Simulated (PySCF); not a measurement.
Geometry (Å), X unknown:
```
atom      x      y      z
  X1  -0.05  -0.09   0.12
  C2   2.12  -0.16   0.04
  H3   2.45  -1.01  -0.57
  H4   2.52  -0.30   1.06
  H5   2.53   0.77  -0.37
  C6  -1.20   1.74  -0.02
  H7  -2.28   1.54   0.02
  H8  -0.97   2.27  -0.95
  H9  -0.93   2.41   0.82
 P10  -1.30  -2.23   0.59
 H11  -2.29  -1.97  -0.41
 H12  -0.49  -3.03  -0.28
```

Total charge 0, multiplicity 1, PBE0-D3(BJ)/def2-SVP geometry.

GIAO shieldings of the other atoms, PBE0, x2c-TZVPall-2c with free s on X and pcSseg-1 elsewhere, two-component X2C with screened spin–orbit coupling, gas phase (PySCF).

```json
{"atoms": "C2/C6", "spin-free (ppm)": "184.4", "with spin–orbit (ppm)": "178.0"}
{"atoms": "H3/H4/H5/H7/H8/H9", "spin-free (ppm)": "30.89", "with spin–orbit (ppm)": "30.87"}
{"atoms": "H11/H12", "spin-free (ppm)": "29.76", "with spin–orbit (ppm)": "29.94"}
```

The difference holds spin–orbit coupling.

Question: What is X, and roughly what is its own shielding with spin–orbit coupling?

Answer: X is indium (In); σ = 2887 ppm at X1. The compound is InMe2(PH2) ([CH3][In]([CH3])[PH2], C2H8InP).

Cost: of two timed runs behind this (inputs of 12 atoms), the shorter took 32 s of wall time and the longer 1.7 min, on one thread of Arm Neoverse V2. The hosts were shared with other jobs.
